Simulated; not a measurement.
Es II, 98 electrons, occupied as [Rn] 5f11 7s1 (the NIST ground configuration). All-electron calculation, scalar-relativistic Kohn-Sham, PBEsol, spin-polarised, spherical densities, finite nucleus; open shells are filled with parallel spins first (spin-orbit coupling, left out, can overturn this in heavy ions); Fermi nuclear charge, rms radius 5.85 fm (estimated from 0.836 A^(1/3) + 0.57 fm). Program: a radial shooting solver on a logarithmic mesh with Libxc functionals.

Normalised radial functions P(r) = r R(r), r in bohr:

r           6p up  7s down
0.002908   0.0152   0.0446
0.004005   0.0246   0.0470
0.005515   0.0391   0.0453
0.007534   0.0599   0.0375
0.01038    0.0892   0.0206
0.01429    0.1251  -0.0061
0.01952    0.1587  -0.0378
0.02688    0.1731  -0.0643
0.03702    0.1373  -0.0646
0.05058    0.0302  -0.0226
0.06965   -0.1322   0.0523
0.09592   -0.2361   0.0967
0.131     -0.1334   0.0386
0.1805     0.1670  -0.0932
0.2485     0.3268  -0.1172
0.3395     0.0374   0.0521
0.4675    -0.4211   0.1883
0.6439    -0.3481   0.0203
0.8867     0.3139  -0.2559
1.211      0.8533  -0.2377
1.668      0.8597   0.1142
2.297      0.5133   0.4927
3.138      0.1977   0.6181
4.322      0.0434   0.4656
5.952      0.0046   0.2095
8.131      0.0002   0.0560
11.2       0.0000   0.0072

6p up: eigenvalue -31.883 eV, 4 radial nodes at r = 0.0539, 0.153, 0.348, 0.774 bohr, <r> = 1.63 bohr, 90 % of the charge inside 2.37 bohr. 7s down (empty): eigenvalue -8.766 eV, 6 radial nodes at r = 0.0134, 0.0561, 0.144, 0.314, 0.658, 1.53 bohr, <r> = 3.51 bohr, 90 % of the charge inside 5.08 bohr.

The run behind this took 0.35 s of wall time on one thread (processor not recorded).
